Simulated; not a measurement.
Polarisabilities and homonuclear dispersion coefficients (atomic units). Level of theory: non-relativistic Kohn-Sham, LB94 model potential, spin-polarised, spherical densities, point nucleus; open shells are filled with parallel spins first (spin-orbit coupling, left out, can overturn this in heavy ions) (a radial shooting solver on a logarithmic mesh with Libxc functionals). Response by self-consistent Sternheimer equations with the Hartree and adiabatic LDA kernel. For heavy and open-shell atoms this level of theory can miss by tens of per cent. "Uncoupled" leaves out the induced potential. Quadrupole and octupole values are given only where no p, d or f shell is open. The Sternheimer factor gamma scales a distant field gradient at the nucleus by 1 - gamma.

Er: configuration [Xe] 4f12 6s2; alpha1 (bohr^3) 140.1; alpha1, uncoupled 255.6; C6 1950; recommended alpha1 150 +/- 10
Al+: configuration [Ne] 3s2; alpha1 (bohr^3) 21.67; alpha1, uncoupled 37.05; alpha2 (bohr^5) 110.8; alpha3 (bohr^7) 899.4; C6 103.1; C8 3223; Sternheimer gamma -0.688
Cl+: configuration [Ne] 3s2 3p4; alpha1 (bohr^3) 8.832; alpha1, uncoupled 14.00; C6 41.97
Sb: configuration [Kr] 4d10 5s2 5p3; alpha1 (bohr^3) 44.66; alpha1, uncoupled 69.47; C6 482.4; recommended alpha1 43 +/- 2
Cs: configuration [Xe] 6s1; alpha1 (bohr^3) 285.8; alpha1, uncoupled 350.6; alpha2 (bohr^5) 13970; alpha3 (bohr^7) 243200; C6 4232; C8 732100; Sternheimer gamma 48.8; recommended alpha1 400.9 +/- 0.7
Hf: configuration [Xe] 4f14 5d2 6s2; alpha1 (bohr^3) 95.34; alpha1, uncoupled 188.5; C6 1212; recommended alpha1 103 +/- 6
Md+: configuration [Rn] 5f13 7s1; alpha1 (bohr^3) 81.42; alpha1, uncoupled 111.2; C6 718.0
At: configuration [Hg] 6p5; alpha1 (bohr^3) 38.56; alpha1, uncoupled 64.91; C6 474.8; recommended alpha1 42 +/- 4
Bi+: configuration [Hg] 6p2; alpha1 (bohr^3) 28.57; alpha1, uncoupled 48.95; C6 265.3
Ru3+: configuration [Kr] 4d5; alpha1 (bohr^3) 4.964; alpha1, uncoupled 7.189; C6 22.93

Recommended values: Schwerdtfeger and Nagle, table of static dipole polarisabilities (2023 update), measured or computed.

Beside tabulated values, note that relativity, absent from the non-relativistic runs, is large for the heavy elements.

Timing: 10 timed runs behind this needed 0.31 to 4.5 s of wall time each (median 1.5 s), on one thread (processor not recorded).
